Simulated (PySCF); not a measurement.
SMILES c1cc(sc1F)F (C4H2F2S), singlet (PBE/def2-SVP optimised geometry):

```
9

F      2.417     0.289     0.000
C      1.086     0.289     0.000
C      0.248    -0.797     0.001
C     -1.136    -0.406     0.002
C     -1.282     0.958     0.002
F     -2.417     1.654     0.002
S      0.243     1.832     0.000
H      0.612    -1.832     0.000
H     -1.988    -1.098     0.004
```

Computed with PBE/def2-TZVP (PySCF 2.14.0).

Q: What are the frontier orbital energies and the dipole moment?

A: HOMO-2 -8.90 eV, HOMO-1 -6.70 eV, HOMO -5.56 eV, LUMO -1.47 eV, LUMO+1 -1.19 eV; dipole moment 0.96 D.

On the same geometry PBE0/def2-TZVP run with PySCF gives HOMO-2 -10.38 eV, HOMO-1 -7.85 eV, HOMO -6.71 eV, LUMO -0.62 eV, LUMO+1 -0.17 eV; dipole moment 1.08 D.

Meta-Löwdin charges at PBE/def2-TZVP: F1 -0.22, C2 0.14, C3 -0.19, C4 -0.19, C5 0.14, F6 -0.22, S7 0.24, H8 0.14, H9 0.14.
